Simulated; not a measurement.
The numbers below are computed, except where a source is named.
B+, configuration [He] 2s1 3d1 (not the ground configuration). Level of theory: non-relativistic Kohn-Sham, SOGGA, spin-polarised, spherical densities, point nucleus; open shells are filled with parallel spins first (a radial shooting solver on a logarithmic mesh with Libxc functionals).

Radial electron density D(r) = 4 pi r^2 rho(r):

```
   r/bohr * D(r) (the largest magnitude, 5.04, reaches the edge; | marks zero)
  0.02034 |  *
  0.02275 |   *
  0.02565 |    *
  0.02892 |     *
  0.03235 |      *
  0.03648 |        *
   0.0408 |          *
    0.046 |            *
  0.05186 |               *
  0.05801 |                 *
  0.06541 |                     *
  0.07375 |                        *
  0.08249 |                            *
    0.093 |                                 *
    0.104 |                                     *
   0.1173 |                                         *
   0.1322 |                                             *
   0.1479 |                                                 *
   0.1668 |                                                    *
   0.1865 |                                                     *
   0.2103 |                                                      *
   0.2371 |                                                     *
   0.2652 |                                                   *
   0.2991 |                                               *
   0.3372 |                                          *
   0.3771 |                                    *
   0.4252 |                             *
   0.4756 |                       *
   0.5363 |                 *
   0.6046 |            *
   0.6763 |        *
   0.7625 |      *
   0.8597 |     *
   0.9616 |     *
    1.084 |      *
    1.213 |      *
    1.367 |       *
    1.542 |       *
    1.724 |      *
    1.944 |     *
    2.175 |    *
    2.452 |   *
    2.765 |  *
    3.092 |  *
    3.486 |  *
    3.931 |  *
    4.397 | *
    4.957 | *
    5.545 | *
    6.252 |*
    7.049 |*
    7.884 *
     8.89 *
    10.02 *
    11.21 *
    12.64 *
    14.14 *
```

D(r) has 2 maxima, at r = 0.209, 1.40 bohr, and minima at 0.902 bohr, inside which lie 2.07 electrons.

The run behind this took 0.06 s on one thread (processor not recorded).
